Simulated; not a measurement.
Task: Charge is removed step by step from the 5d down level of neutral bismuth, starting from [Xe] 4f14 5d(up 5, down 5) 6s2 6p3. Code: a radial shooting solver on a logarithmic mesh with Libxc functionals. Model: scalar-relativistic Kohn-Sham, r2SCAN, spin-polarised, spherical densities, finite nucleus; open shells are filled with parallel spins first (spin-orbit coupling, left out, can overturn this in heavy ions); meta-GGA in the generalised Kohn-Sham scheme; Fermi nuclear charge, rms radius 5.5211 fm. At the starting occupation the eigenvalue is -27.403 eV. Estimate the energy to remove one whole electron from this level, the eigenvalue at the end, and how far E(n) bends from a straight line.

Result: Delta-SCF 33.428 eV; final eigenvalue -39.761 eV; the deviation from the straight line is -1.546 eV at 0.5 electron removed, the largest on the grid computed. Slater's transition state (half an electron removed) gives 33.372 eV. Integrating minus the eigenvalue over the occupation (Janak's theorem) gives 33.441 eV. In this scalar-relativistic scheme the density is built from large components alone, so the theorem holds only approximately. The mean slope of the eigenvalue, de/dn, is 12.4 eV per electron.

Timing: 9 timed runs behind this took 0.27 s of wall time each, on one thread (processor not recorded).
